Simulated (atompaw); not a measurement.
**silicon: PAW (atompaw) pseudisation with PBEsol, scalar-relativistic reference atom.**

| Property | Result |
| --- | --- |
| Element | silicon |
| Generator | atompaw 4.2.0.5 |
| Type | PAW |
| Functional | PBEsol |
| Relativity | scalar-relativistic |
| Frozen core | [Ne] |
| Valence charge | 4 |
| Reference configuration | 3s2 3p2 |
| Partial waves | 3s (bound); 3s channel at 1.6 Ry; 3p (bound); 3p channel at 4.75 Ry |
| Local potential | bessel scheme, radius 2.10 bohr |
| Core correction | smooth core density matched at 1.10 bohr |
| Augmentation charge | sinc compensation charge, radius 1.95 bohr; PAW radius 2.15 bohr; waves and projectors: bloechl |

Q: Estimate the cutoffs (Ry, on a coarse ladder) from which the occupation-weighted sum of valence levels, in a spherical-Bessel basis at the reference potential, stays within 10 and 1 mRy of its value at 400 Ry.

A: 8 Ry and 12 Ry.

Q: Does the potential have ghost states?

A: No extra level below or beside the all-electron valence levels (s, p, d, f tested).

Q: Is the overlap operator S = 1 + Σ q|β⟩⟨β| positive definite (Bessel basis up to 400 Ry)?

A: Yes: its lowest eigenvalue is 0.46 (s channel).

Q: Which valence shell sets the plane-wave cutoff?

A: 3s: its level needs 10 Ry to come within 1 mRy, against 8 Ry for 3p.

Timing: the atompaw run behind this needed 1.4 s (wall time) on one thread (processor not recorded).
